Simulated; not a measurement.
Reactions of CH7FN2Si (`CN[SiH](N)F`).

Program: an electronic-structure code. Geometries: PBE0-D4/def2-TZVP. ΔE: electronic, gas phase. CBS: MP2 limit from def2 TZ/QZ plus the TZ coupled-cluster correction, frozen cores. This one scheme is used for every species. DFT in def2-TZVPP. For Ga, Se outer-core shells are correlated without core-valence functions, which leaves a few kJ/mol of doubt a bond. Scalar relativity is left out up to krypton. One conformer a species, not always the lowest.

| reaction | MP2/CBS(def2) (kJ/mol) | ωB97X-V (kJ/mol) | CCSD(T)/CBS(def2) (kJ/mol) |
| --- | --- | --- | --- |
| `CN[SiH](N)F` + `CBO` → `CBO[SiH](N)F` + CH₃NH₂ | -33 | -33 | -34 |
| `CN[SiH](N)F` + PH₃ → `N[SiH](F)P` + CH₃NH₂ | 55 | 53 | 55 |
| `CN[SiH](N)F` + H₂Se → `N[SiH](F)[SeH]` + CH₃NH₂ | 9 | 14 | 12 |
| `CN[SiH](N)F` + `[NH2][AlH][NH2]` → `C[NH][AlH][NH2]` + `N[SiH](N)F` | 4 | 4 | 4 |
| `CN[SiH](N)F` + `N[SiH](N)Cl` → `N[Si@H](F)N[Si@@H](N)Cl` + CH₃NH₂ | -2 | -2 | -3 |
| `CN[SiH](N)F` + `C[CH2][GaH][Cl]` → `C[CH2][Ga]([CH3])[Cl]` + `N[SiH](N)F` | -92 | -75 | -85 |
| `CN[SiH](N)F` + `N=CO` → `N[SiH](F)/N=C/O` + CH₃NH₂ | 6 | 6 | 8 |
| `CN[SiH](N)F` + `N[SiH2]S` → `N[SiH2]S[SiH](N)F` + CH₃NH₂ | -7 | -4 | -3 |

Largest T1 diagnostic: 0.014, for `N=CO`.

Wall-clock times of runs on species here: PBE0-D4/def2-TZVP vibrational analysis (15 runs), 4.5 s to 3.6 min each. They ran on 2 to 4 threads of various AMD EPYC, Arm Neoverse and Intel Xeon processors (where recorded), plus one NVIDIA H100 GPU for one of the runs. Some shared hosts and GPUs; development build.
